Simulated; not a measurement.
Mulliken charges of C2H4BNO (`BC(=O)N=C`) from r2SCAN/def2-TZVPP (PBE0-D4/def2-TZVP geometry).

```csv
atom,x (Å),y (Å),z (Å),charge (e)
B1,1.011,0.876,-1.256,-0.119
C2,0.338,-0.122,-0.305,0.365
O3,0.359,-0.634,-1.456,-0.267
N4,-0.028,-0.677,0.820,-0.153
C5,-1.071,-0.697,1.519,0.019
H6,0.329,1.747,-1.709,-0.021
H7,2.204,0.887,-1.312,-0.018
H8,-1.995,-0.206,1.209,0.097
H9,-1.059,-1.221,2.472,0.097
```

Q: By hand: the dipole of these point charges (1 e Å = 4.8032 D).

A: Σ q r = (-0.452, -0.080, 0.747) e Å, of length 0.877 e Å = 4.21 D.

Q: How does the dipole of the full density compare? (An estimate is asked.)

A: Computed: (-0.540, -0.147, 0.680) e Å, 4.23 D; the point charges give 1.00 times that, at 8° from its direction.

Point charges leave out the atoms' own dipoles, such as those of lone pairs, and Mulliken's split depends on the basis, so the close match here is no proof of good charges.

Wall-clock times of runs on this molecule (9 atoms): PBE0-D4/def2-TZVPP single point, 2.6 s; PBE0-D4/def2-TZVP relaxation, 45 s; PBE0-D4/def2-TZVP vibrational analysis, 1.9 min. They ran on 2 threads of Arm Neoverse V2. The hosts were shared with other jobs. The program was a development build.
